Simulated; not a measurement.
A geometry optimisation was started from the structure below. NbF5 (intended: SMILES [F][Nb]([F])([F])([F])[F]), all coordinates scaled by 0.88.

```xyz
6

Nb     0.0008     0.0001     0.0004
F      1.3059    -0.7953    -0.4704
F     -0.3059     0.1856     1.5587
F     -1.0019     0.6072    -1.0881
F     -0.8169    -1.3407     0.0030
F      0.8180     1.3430    -0.0036
```
Charge 0, spin multiplicity 1.

The numbers are results of PBE0/def2-TZVP with def2 ECPs, restricted as run, not measurements.

After 5 energy evaluations the energy has fallen by 235.2 kcal/mol and the intended bonds are there. The end point (D3h): minimum.

Final geometry:
```xyz
6

Nb     0.0000     0.0000     0.0000
F      1.4945    -0.9105    -0.5381
F     -0.3480     0.2147     1.7846
F     -1.1466     0.6958    -1.2463
F     -0.9692    -1.5924     0.0025
F      0.9692     1.5924    -0.0028
```

Bonds are judged by distance (1.2 times the sum of covalent radii, 1.32 for bridging hydrogen, 1.5 where pieces are held stiffly; atoms across a flat four-ring of two O, N, S or halogen bridges, and doubly bridged s-block atoms, are not joined).
